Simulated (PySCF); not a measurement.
# Finite-field polarisability of I⁺ (iodine, charge +1)

[Kr] 4d10 5s2 5p4, high-spin 3P determinant. Calculation: PySCF 2.14, in x2c-TZVPPall with one added diffuse shell each of s, p, d, f type (9s7p5d3f, 76 functions); scalar relativity by spin-free X2C-1e. Frozen: [Kr] 4d10. Energy changes in a uniform field (μhartree):

```tsv
axis	F (au)	HF	MP2	CCSD	CCSD(T)
x	0.0032	-100.328	-100.643	-100.524	-100.613
x	0.0064	-401.394	-402.661	-402.186	-402.542
y	0.0031	-99.692	-100.637	-100.491	-100.711
y	0.0062	-398.912	-402.705	-402.122	-403.004
```

By symmetry the remaining axis equals x.

**Question.** Derive α along x at CCSD(T) from the two fields.

**Answer.** With ΔE = −αF²/2 − γF⁴/24, α = −(16 ΔE(F) − ΔE(2F))/(6F²) = 19.65 bohr³.

**Question.** And the mean polarisability at each level?

**Answer.** The components xx, yy, zz at CCSD(T) are 19.65, 20.96, 19.65, the third axis being equal by symmetry to one of the two computed. Means: HF 19.98, MP2 20.08, CCSD 20.06, CCSD(T) 20.09 bohr³.
